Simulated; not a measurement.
Reaction (substitution at a C–Se bond): `C[Se][Hf]([Cl])([Cl])[Cl]` + `[O]=[V]([OH])([OH])[F]` → `C[O][V](=[O])([OH])[F]` + `[Cl][Hf]([Cl])([Cl])[SeH]`

Program: an electronic-structure code. Geometries: PBE0-D4/def2-TZVP. ΔE: electronic, gas phase. CCSD(T)/CBS is the MP2 limit (def2-TZVPP, def2-QZVPP) plus CCSD(T) − MP2 in def2-TZVPP, frozen cores. DFT in def2-TZVPP. B3LYP here is the variant with VWN-RPA as its local correlation; programs differ in this. HSE06 is defined as in plane-wave codes. def2 core potentials past Kr. For Hf, Se, V outer-core shells are correlated without core-valence functions, which leaves a few kJ/mol of doubt a bond. Scalar relativity is left out up to krypton. Each species was taken in one conformer, which may not be the lowest.

| level | ΔE (kJ/mol) | difference from CCSD(T)/CBS |
| --- | --- | --- |
| LDA (SPW92) | 26.2 | -7.3 |
| PBE-D4 | 31.1 | -2.4 |
| revPBE-D4 | 33.4 | -0.1 |
| r2SCAN-D4 | 29.6 | -3.9 |
| B97M-V | 26.8 | -6.7 |
| PBE0-D4 | 32.0 | -1.5 |
| B3LYP-D4 | 26.4 | -7.1 |
| r2SCANh-D4 | 30.3 | -3.2 |
| r2SCAN0-D4 | 31.3 | -2.2 |
| HSE06-D4 | 31.9 | -1.6 |
| BHLYP-D4 | 26.4 | -7.1 |
| CAM-B3LYP-D4 | 23.0 | -10.5 |
| ωB97X-V | 28.7 | -4.8 |
| ωB97M-V | 33.1 | -0.4 |
| B2PLYP | 25.1 | -8.4 |
| PBE-QIDH | 32.3 | -1.2 |
| PBE | 27.4 | -6.1 |
| revPBE | 26.1 | -7.4 |
| BLYP | 18.5 | -15.0 |
| r2SCAN | 28.8 | -4.7 |
| PBE0 | 28.8 | -4.7 |
| B3LYP | 20.2 | -13.3 |
| r2SCANh | 29.4 | -4.1 |
| HSE06 | 28.8 | -4.7 |
| BHLYP | 20.6 | -12.9 |
| CAM-B3LYP | 19.5 | -14.0 |
| LC-ωPBE | 28.2 | -5.3 |
| HF/def2-SVP | -3.0 | -36.5 |
| MP2/def2-SVP | 9.3 | -24.2 |
| CCSD/def2-SVP | 4.8 | -28.7 |
| CCSD(T)/def2-SVP | 3.9 | -29.6 |
| HF/def2-TZVPP | 15.3 | -18.2 |
| SCS-MP2/def2-TZVPP | 32.6 | -0.9 |
| CCSD/def2-TZVPP | 32.2 | -1.3 |
| CCSD(T)/def2-TZVPP | 32.9 | -0.6 |
| HF/def2-QZVPP | 14.6 | -18.9 |
| MP2/def2-QZVPP | 37.9 | 4.4 |
| SCS-MP2/def2-QZVPP | 32.8 | -0.7 |
| MP2/CBS(def2) | 38.4 | 4.9 |
| CCSD/CBS(def2) | 32.7 | -0.8 |
| CCSD(T)/CBS | 33.5 | 0 |

Largest T1 diagnostic among the species: 0.032, so the coupled-cluster value is less sure than usual.

At CCSD(T), def2-SVP lies −29.6 kJ/mol from the extrapolated value and def2-TZVPP −0.6 kJ/mol. In def2-TZVPP, CCSD(T) changes the Hartree–Fock value by +17.6 kJ/mol (the triples alone add +0.7 kJ/mol) and MP2 changes it by +22.5 kJ/mol.

CCSD(T)/CBS has its own doubt, a few kJ/mol and more with outer-core shells, so smaller differences from it don't rank the levels.

Wall-clock times of runs on species here (6 to 10 atoms): revPBE-D4/def2-TZVPP single point (4 runs), 1.8 to 78 s each on 2 to 4 threads, plus one NVIDIA H100 GPU for one of the runs; CAM-B3LYP-D4/def2-TZVPP single point (4 runs), 3.1 to 93 s each on 2 to 4 threads, plus one NVIDIA H100 GPU for one of the runs; B97M-V/def2-TZVPP single point (4 runs), 4.8 s to 3.9 min each on 2 to 4 threads, plus one NVIDIA H100 GPU for one of the runs; CCSD(T)/def2-TZVPP single point (4 runs), 9.5 s to 5.1 min each on 2 to 4 threads, plus one NVIDIA H100 GPU for 2 of the runs. They ran on AMD EPYC 7R13 or Arm Neoverse V2 (where recorded). Some hosts and some GPUs were shared, so the times are rough. The program was a development build.
